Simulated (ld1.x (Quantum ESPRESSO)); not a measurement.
## Ranking TM semilocal potentials for Md (Z = 101)

All share these settings but for the change named:

ld1.x (Quantum ESPRESSO) 7.5 input, shortened:

```
&input
   title='Md', zed=101., rel=1, dft='PBE', iswitch=3,
   config='[Rn] 5f13 6d1 7s1 7p0'
 /
 &inputp
   pseudotype=1, tm=.true., lloc=3,
   nlcc=.true.
 /
4
7S  1  0   1.00   0.00  2.70  2.70  0.0
7P  2  1   0.00   0.00  4.20  4.20  0.0
6D  3  2   1.00   0.00  3.40  3.40  0.0
5F  4  3  13.00   0.00  0.85  0.85  0.0
 &test
   configts(1)='5f13 6d1 7s1 7p0'
 /
```

Cutoff: the first of the cutoffs (Ry, on a coarse ladder) from which the occupation-weighted sum of valence levels, in a spherical-Bessel basis at the reference potential, stays within 10 and 1 mRy of its value at 400 Ry; the density cutoff is not measured.

The base gives 300 Ry.

Of 10 variants that were run, those that failed, showed a ghost or another fault, or gave nearly equal values are left out.

A variant can come out equal or close to the base.

(1) Rank these variants from softest to hardest (loose cutoff).
A. all radii but the core radius scaled by about 0.96 (s 2.60, p 4.04, d 3.28, f 0.82 bohr)
B. all radii but the core radius scaled by about 1.05 (s 2.84, p 4.42, d 3.58, f 0.90 bohr)
C. all radii but the core radius scaled by about 1.18 (s 3.18, p 4.96, d 4.02, f 1.00 bohr)
D. all radii but the core radius scaled by about 1.25 (s 3.36, p 5.24, d 4.24, f 1.06 bohr)

Results:

(1) D (200 Ry), C (230 Ry), B (260 Ry), A (300 Ry).

Time and hardware: 5 timed runs behind this took 2.5 to 2.6 s of wall time each (median 2.5 s), on one thread (processor not recorded).
